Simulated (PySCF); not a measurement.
Series: O-capped tin trimers [(RSn)3O(OH)3(HCO2)3]+. Isolated molecules, 0 K electronic values unless said otherwise. Each species was relaxed from one start; no search for lower structures was made at this level. In the def2 sets, heavy atoms carry core potentials.

The HOMO from two functionals at the same geometries (PBE0-D3(BJ)/def2-SVP), both in PySCF: PBE-D3(BJ)/def2-SVP and B3LYP-D3(BJ)/def2-SVP. B3LYP has the VWN-RPA correlation part, as in Gaussian. 

| species | PBE-D3(BJ)/def2-SVP (eV) | B3LYP-D3(BJ)/def2-SVP (eV) |
|---|---|---|
| R = CH3 ([(CH3Sn)3O(OH)3(HCO2)3]+) | -10.05 | -11.27 |
| R = i-C3H7 ([(i-C3H7Sn)3O(OH)3(HCO2)3]+) | -9.44 | -10.48 |
| R = CF3 | -10.60 | -11.94 |
| R = CF3CH2 | -10.43 | -11.72 |

Over these rows, drawn at random from the members with no instability flagged (it was tested for open shells, ions and some series alone), PBE minus B3LYP-D3(BJ): mean +1.22 eV, from +1.03 eV to +1.34 eV.
